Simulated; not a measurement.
Species: the mendelevium ion Md60+. Configuration: [Kr] 4d5.

Method: Dirac Kohn-Sham, relativistic LDA (MacDonald-Vosko exchange, VWN5 correlation), spin-unpolarised, spherical densities, finite nucleus; open shells fill j = l - 1/2 first; Fermi nuclear charge, rms radius 5.89 fm (estimated from 0.836 A^(1/3) + 0.57 fm); computed with a radial shooting solver on a logarithmic mesh with Libxc functionals.

Energy parts (hartree):
part                       energy
total                 -32827.0815
kinetic                43118.2101
electron-nucleus      -81671.1840
Hartree                 6040.5483
exchange-correlation    -314.6560

Orbitals (lengths in bohr, moments of r in powers of bohr; <r^-3> diverges for s and p1/2; r(max) is where P^2 peaks):
| orbital | occ. | eigenvalue (hartree) | r(max) | <r^-3> |
|---|---|---|---|---|
| 1s1/2 | 2 | -5438.115 | 0.006827 | - |
| 2s1/2 | 2 | -1155.759 | 0.04207 | - |
| 2p1/2 | 2 | -1124.076 | 0.02911 | - |
| 2p3/2 | 4 | -901.5577 | 0.03923 | 49350 |
| 3s1/2 | 2 | -389.8910 | 0.1188 | - |
| 3p1/2 | 2 | -375.4975 | 0.1092 | - |
| 3p3/2 | 4 | -321.5454 | 0.1286 | 13180 |
| 3d3/2 | 4 | -299.6115 | 0.09785 | 2372 |
| 3d5/2 | 6 | -289.1601 | 0.1028 | 1725 |
| 4s1/2 | 2 | -180.6622 | 0.2531 | - |
| 4p1/2 | 2 | -174.1198 | 0.2470 | - |
| 4p3/2 | 4 | -156.1452 | 0.2780 | 4593 |
| 4d3/2 | 4 | -146.3250 | 0.2607 | 831.0 |
| 4d5/2 | 1 | -142.8136 | 0.2687 | 592.8 |
| 5s1/2 | 0 | -103.4271 | 0.4536 | - |
| 5p1/2 | 0 | -100.2303 | 0.4523 | - |
| 5p3/2 | 0 | -92.33086 | 0.4949 | 2077 |

The highest occupied level is 4d5/2 at -3886.2 eV. For comparison, the ionisation energy in NIST's Atomic Spectra Database is 3926 eV (theoretical). In exact Kohn-Sham theory the highest level is minus the ionisation energy, but local and semilocal functionals leave it too shallow, through self-interaction and a potential that decays too fast; potentials with the right tail come closer.

Beside tabulated values, note that spin-unpolarised runs miss the spin-polarisation part of the exchange energy of open shells.

Time and hardware: the calculation behind this took 0.09 s (wall time) on one thread (processor not recorded).
